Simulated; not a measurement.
The input (input.yaml):

```yaml
crystal:
  periodic: [false, false, false]
  atoms:
    - { symbol: Ge, position_ang: [0.0, 0.0, 0.0] }
    - { symbol: O, position_ang: [0.0, 0.0, 2.12] }
    - { symbol: H, position_ang: [-0.9095, -0.2814, 2.4571] }
    - { symbol: H, position_ang: [1.4616, 0.0, -0.5162] }
    - { symbol: O, position_ang: [-0.8337, 1.4443, -0.5894] }
    - { symbol: H, position_ang: [-1.7915, 1.2136, -0.8118] }
    - { symbol: H, position_ang: [-0.73, -1.2648, -0.5162] }
    - { symbol: O, position_ang: [0.776, 1.8046, 0.6527] }
    - { symbol: Si, position_ang: [2.0979, 1.9714, 1.676] }
    - { symbol: H, position_ang: [2.7283, 0.6695, 1.8739] }
    - { symbol: H, position_ang: [3.0617, 2.8926, 1.0809] }
    - { symbol: H, position_ang: [1.6542, 2.4973, 2.9637] }
    - { symbol: H, position_ang: [0.4908, 1.1413, 1.7535] }
basis:
  gaussian: { orbitals: def2-SVP }
hamiltonian:
  xc: pbe
relax:
  f_tol: 0.15
  max_steps: 25
  restrain:
    - { distance: [0, 7], at: 2.97, k: 30.0 }
    - { distance: [12, 1], at: 2.21, k: 30.0 }
    - { distance: [0, 1], at: 1.77, k: 30.0 }
    - { distance: [12, 7], at: 1.01, k: 30.0 }
output:
  orbitals: {}
```

Command:

```bash
$ dft run input.yaml --threads 4 --pin off --max-ram 5120MiB --backend cpu --events-out ev --progress --plain --runs-dir out
```

Hardware: 4 threads of Arm Neoverse V1 (shared host).

**Question.** Roughly how long does this run take, and how much memory?

**Answer.** 17 s, with a peak of 0.16 GiB, for 10 ionic steps.
